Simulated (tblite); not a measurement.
Compound: C₃H₁₀PSi₂ (doublet state).
Z-matrix (Å and degrees, GFN2-xTB geometry), rows numbered from 1:
```
C 
C   1  1.2891
C   2  1.5152  1  126.40
Si  3  1.9200  2  109.01  1  -108.04
Si  4  2.3323  3  110.10  2    69.67
P   4  2.2532  3  103.62  2   -55.46
H   1  1.0647  2  139.26  3    -0.72
H   2  1.0875  1  121.01  3  -178.71
H   3  1.0906  2  108.42  1   131.56
H   3  1.0892  2  110.12  1    13.45
H   4  1.4779  3  106.63  2  -164.94
H   5  1.4660  4  111.96  3   176.20
H   5  1.4655  4  111.81  3   -64.02
H   5  1.4646  4  111.45  3    56.25
H   6  1.3833  4   95.51  3    87.13
H   6  1.3825  4   94.82  3   179.90
```

Computed values, GFN2-xTB/tblite, gas phase, harmonic and unscaled. Against measured fundamentals such values can be off by several per cent, at times by over 20. Modes of hydrogen on phosphorus and silicon can be 10 to 20 % off. One conformer, not necessarily the lowest. Open shells enter through the occupations alone, without spin polarisation, and single modes of such species can be off by tens of per cent.

Harmonic wavenumbers (cm⁻¹): 27.5, 39.2, 58.1, 96.4, 104.7, 142.5, 158.7, 274.1, 345.2, 385.7, 434.4, 444.1, 492.7, 561.9, 581.2, 590.6, 670.1, 692.7, 715.3, 737.1, 770.8, 797.9, 804.1, 810.2, 919.5, 969.1, 1072.5, 1152.4, 1165.0, 1239.3, 1452.7, 1711.2, 2111.2, 2234.5, 2240.3, 2244.5, 2300.6, 2387.0, 2955.8, 2968.4, 2995.0, 3194.4.

A = 1598, B = 1495, C = 958.3 MHz; mass 133.006 u (most abundant isotopes); point group C1, symmetry number 1; spin multiplicity 2.

Q: Zero-point energy?

A: Half the sum of the wavenumbers: 23024 cm⁻¹ = 275.43 kJ/mol.

Q: Entropy at 500 K, 1 bar (ideal gas, RRHO, classical rotation)?

A: Translation 180.59, rotation 129.17, vibration 247.46, spin (R ln 2) 5.76: S = 563.0 J/(mol K).

Q: And Cp and H(500 K) − H(0)?

A: Cp = 232.40 J/(mol K), of which vibrations give 199.14 (their classical limit is 42 R = 349.2); H(500 K) − H(0) = 74.27 kJ/mol without the zero-point energy, 57.64 from vibrations.

Q: What must be added to the electronic energy to get the Gibbs energy at 500 K and 1 bar?

A: ZPE + [H(500 K) − H(0)] − T·S = 275.43 + 74.27 − 281.49 = 68.21 kJ/mol.

Q: How do the functions run with temperature in this model?

A: 
| T (K) | S (J/(mol K)) | Cp (J/(mol K)) | H − H(0) (kJ/mol) | G − H(0) (kJ/mol) | ln q(vib) |
| --- | --- | --- | --- | --- | --- |
| 50 | 267.1 | 68.4 | 2.51 | -10.84 | 1.35 |
| 100 | 321.6 | 90.0 | 6.51 | -25.66 | 3.35 |
| 298.15 | 457.9 | 174.0 | 32.75 | -103.78 | 9.98 |
| 373.15 | 499.8 | 199.3 | 46.78 | -139.72 | 12.26 |
| 750 | 666.3 | 276.9 | 138.34 | -361.37 | 22.38 |
| 1000 | 750.2 | 306.2 | 211.46 | -538.77 | 28.08 |

q(vib) and H(0) count from the zero-point level.

Q: Which modes carry the vibrational entropy at 500 K?

A: 27.5 cm⁻¹: 29.41; 39.2 cm⁻¹: 26.46; 58.1 cm⁻¹: 23.20; 96.4 cm⁻¹: 19.00; 104.7 cm⁻¹: 18.32; 142.5 cm⁻¹: 15.78 J/(mol K); the other 36 give 115.28 together.

Q: Blend soft modes into free rotors: weight 1/[1 + (100 cm⁻¹/ν̃)⁴] for the oscillator and the rest for a rotor with moment μB/(μ + B), μ = h/(8π²ν), B = 10⁻⁴⁴ kg m². What vibrational entropy results?

A: 217.60 J/(mol K) in place of 247.46, which changes −T·S at 500 K by +14.93 kJ/mol.

Hindered rotation and anharmonicity are outside this model. Other conformers, if any are populated, would add a mixing term that is left out. The structure is chiral; the term R ln 2 for an equal mix with its mirror image is left out.

Time and hardware: the GFN2-xTB harmonic vibrations run behind this (16 atoms in its input) took 0.65 s (wall time) on one thread of Arm Neoverse V1. The host was shared with other jobs, which can slow a run.
